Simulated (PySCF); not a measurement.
A side-by-side comparison of computed properties.

First species: C₄H₄FOP.
SMILES with atom numbers: `[CH3:1][c:2]1[cH:3][o:4][c:5]([F:6])[p:7]1` (hydrogens: H8, H9, H10 on C1; H11 on C3)

Second species: C6H12O.
SMILES: `C=CCOCCC`

Levels: CAM-B3LYP/def2-SVPD for dipole moment, HOMO energy, LUMO energy, HOMO–LUMO gap, static isotropic polarisability and electronic spatial extent ⟨r²⟩ about the centre of nuclear charge; TDDFT CAM-B3LYP/def2-SVPD for lowest singlet excitation; TDA CAM-B3LYP/def2-SVPD for lowest triplet excitation (Tamm–Dancoff); GFN2-xTB for rotational constant A and rotational constant C. Geometries: GFN2-xTB. All species are isolated and taken at one optimised geometry, non-relativistic unless stated; the electronic structure was computed with PySCF and density fitting.

Dipoles, sizes and rotational constants follow the conformer. The torsions of the flexible species, by atom-mapped SMILES:
- `[CH2:1]=[CH:2][CH2:3][O:4][CH2:5][CH2:6][CH3:7]`: C1–C2–C3–O4 137°, C2–C3–O4–C5 179°, C3–O4–C5–C6 177°, O4–C5–C6–C7 -178°

Q: Which has the higher dipole moment?

A: The first: 2.55 D against 1.17 D, a difference of 1.38 D.

Q: Which has the higher LUMO energy?

A: The second: 1.33 eV against 0.19 eV, a difference of 1.14 eV.

Q: Which has the higher T1 energy?

A: The second: 4.48 eV against 3.19 eV, a difference of 1.29 eV.

Q: Which has the higher HOMO energy?

A: The first: -8.05 eV against -8.76 eV, a difference of 0.71 eV.

Q: Which of the two has the higher static isotropic polarisability, and by how much?

A: The second: 80.5 au against 71.6 au, a difference of 8.9 au.

Q: Which of the two has the higher ⟨r²⟩, and by how much?

A: The second: 1413 bohr² against 843 bohr², a difference of 570 bohr².

Q: Which has the higher S1 energy?

A: The second: 7.04 eV against 5.37 eV, a difference of 1.67 eV.

Q: Which of the two has the higher HOMO–LUMO gap, and by how much?

A: The second: 10.09 eV against 8.24 eV, a difference of 1.85 eV.

On the first: No computed singlet falls in the visible range (750 to 380 nm, 1.65 to 3.26 eV); S1 lies 2.11 eV above its blue end. In atomic units the dipole is 1.00 e·bohr (1 au = 2.5417 D).

On the second: A dipole of 1.17 D is allowed in C1, and pure rotational transitions are dipole-allowed. The 8 singlets span 7.04 to 8.33 eV, and their oscillator strengths add up to 0.62.

Cost: of two timed runs behind this (TDDFT CAM-B3LYP/def2-SVPD; inputs of 11 to 19 atoms), the shorter took 26 s of wall time and the longer 57 s, on one thread of Arm Neoverse V1 (where recorded). Some hosts were shared with other jobs, which can slow a run.
